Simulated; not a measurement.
The numbers below are computed, except where a source is named.
Question: Species: Cn I. Configuration: [Rn] 5f14 6d10 7s2 (a chosen configuration; the ground configuration is not known). Level of theory: Dirac Kohn-Sham, PBE, spin-unpolarised, spherical densities, finite nucleus; Fermi nuclear charge, rms radius 6.07 fm (estimated from 0.836 A^(1/3) + 0.57 fm) (a radial shooting solver on a logarithmic mesh with Libxc functionals). Some entries of the table are withheld. Estimate them.

| orbital | occ. | eigenvalue (eV) | r(max) (bohr) |
|---|---|---|---|
| 1s1/2 | 2 | -191334.8 | 0.005281 |
| 2s1/2 | 2 | -38862.67 | 0.03464 |
| 2p1/2 | 2 | -37902.27 | (1) |
| 2p3/2 | 4 | -27061.68 | (2) |
| 3s1/2 | 2 | -10401.66 | 0.09979 |
| 3p1/2 | 2 | -9921.243 | 0.09065 |
| 3p3/2 | 4 | -7301.993 | 0.1139 |
| 3d3/2 | 4 | -6537.998 | 0.08610 |
| 3d5/2 | 6 | -6090.332 | 0.09178 |
| 4s1/2 | 2 | -2962.770 | 0.2211 |
| 4p1/2 | 2 | -2725.714 | 0.2152 |
| 4p3/2 | 4 | -1980.188 | 0.2578 |
| 4d3/2 | 4 | -1608.947 | 0.2438 |
| 4d5/2 | 6 | -1488.501 | 0.2547 |
| 4f5/2 | 6 | -1001.313 | 0.2082 |
| 4f7/2 | 8 | -965.9063 | 0.2128 |
| 5s1/2 | 2 | (3) | (4) |
| 5p1/2 | 2 | -656.3185 | 0.4444 |
| 5p3/2 | 4 | -443.3722 | 0.5245 |
| 5d3/2 | 4 | -288.0240 | (5) |
| 5d5/2 | 6 | -257.8738 | (6) |
| 6s1/2 | 2 | -134.4054 | (7) |
| 6p1/2 | 2 | -96.2685 | 0.9184 |
| 5f5/2 | 6 | -75.1005 | 0.6082 |
| 5f7/2 | 8 | -68.7861 | 0.6206 |
| 6p3/2 | 4 | -52.4716 | 1.114 |
| 6d3/2 | 4 | -10.1537 | 1.347 |
| 7s1/2 | 2 | -9.3245 | 2.076 |
| 6d5/2 | 6 | -6.9807 | 1.435 |

Answer: 
(1) 2p1/2 r(max) (bohr): 0.02255
(2) 2p3/2 r(max) (bohr): 0.03458
(3) 5s1/2 eigenvalue (eV): -762.5407
(4) 5s1/2 r(max) (bohr): 0.4407
(5) 5d3/2 r(max) (bohr): 0.5421
(6) 5d5/2 r(max) (bohr): 0.5647
(7) 6s1/2 r(max) (bohr): 0.8750

The calculation behind this needed 0.2 s on one thread (processor not recorded).
